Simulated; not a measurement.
Reactions of C2H8O3Si2 (`C=C[SiH](O)[SiH](O)O`).

Calculated with an electronic-structure code (gas phase, PBE0-D4/def2-TZVP geometries, no zero-point term in ΔE). CCSD(T)/CBS is the MP2 limit (def2-TZVPP, def2-QZVPP) plus CCSD(T) − MP2 in def2-TZVPP, frozen cores. This one scheme is used for every species. DFT in def2-TZVPP. B3LYP here is the variant with VWN-RPA as its local correlation; programs differ in this. Each species was taken in one conformer, which may not be the lowest.

| reaction | B3LYP-D4 (eV) | ωB97X-V (eV) | PBE0-D4 (eV) | ωB97M-V (eV) | CCSD(T)/CBS(def2) (eV) |
| --- | --- | --- | --- | --- | --- |
| `C=C[SiH](O)[SiH](O)O` + `O[SiH](O)F` → `O[SiH](O)O[SiH](O)F` + `C=C[SiH2]O` | -1.58 | -1.57 | -1.44 | -1.64 | -1.62 |
| `C=C[SiH](O)[SiH](O)O` + `O[SiH](F)S` → `O[SiH](O)S[SiH](O)F` + `C=C[SiH2]O` | -0.97 | -0.97 | -0.96 | -1.05 | -1.02 |
| `C=C[SiH](O)[SiH](O)O` + `O[SiH](F)F` → `O[SiH](O)O[SiH](F)F` + `C=C[SiH2]O` | -1.57 | -1.55 | -1.42 | -1.62 | -1.60 |
| `C=C[SiH](O)[SiH](O)O` + `O[SiH](F)[SiH2][SiH3]` → `C=C[Si@@H](O)[Si@@H](O)F` + `O[SiH](O)[SiH2][SiH3]` | -0.01 | 0.00 | -0.01 | 0.00 | 0.00 |
| `C=C[SiH](O)[SiH](O)O` + `O[SiH3]` → `C=C[SiH](O)[SiH2]O` + `O[SiH2]O` | 0.01 | 0.00 | -0.01 | 0.00 | -0.01 |
| `C=C[SiH](O)[SiH](O)O` + `O[SiH2]O` → `O[SiH2]O[SiH](O)O` + `C=C[SiH2]O` | -1.58 | -1.57 | -1.44 | -1.64 | -1.63 |
| `C=C[SiH](O)[SiH](O)O` + `N[SiH2]F` → `O[SiH](O)N[SiH2]F` + `C=C[SiH2]O` | -0.93 | -0.95 | -0.85 | -1.02 | -1.00 |
| `C=C[SiH](O)[SiH](O)O` + `FB1CS1` → `C=C[Si@@H](O)[Si@@H](O)F` + `OB1CS1` | -0.39 | -0.40 | -0.40 | -0.38 | -0.40 |
| `C=C[SiH](O)[SiH](O)O` + `O[SiH2]C[SiH](O)Cl` → `C=C[Si@H](O)[Si@@H](O)Cl` + `O[SiH2]C[SiH](O)O` | 0.04 | 0.05 | 0.03 | 0.04 | 0.04 |
| `C=C[SiH](O)[SiH](O)O` + `O[SiH](S)Cl` → `O[SiH](O)S[SiH](O)Cl` + `C=C[SiH2]O` | -0.93 | -0.93 | -0.91 | -1.00 | -0.98 |

Largest T1 diagnostic: 0.014, for `FB1CS1`.

Wall times of runs on species here (6 to 15 atoms): PBE0-D4/def2-TZVPP single point (24 runs), 0.9 to 16 s each on 2 to 4 threads, plus one NVIDIA H100 GPU for 12 of the runs; CCSD(T)/def2-QZVPP single point (2 runs), 5.5 s to 4 min each on one NVIDIA H100 GPU, with 2 threads. They ran on various AMD EPYC, Arm Neoverse and Intel Xeon processors (where recorded). Some hosts and some GPUs were shared, and the program was a development build.
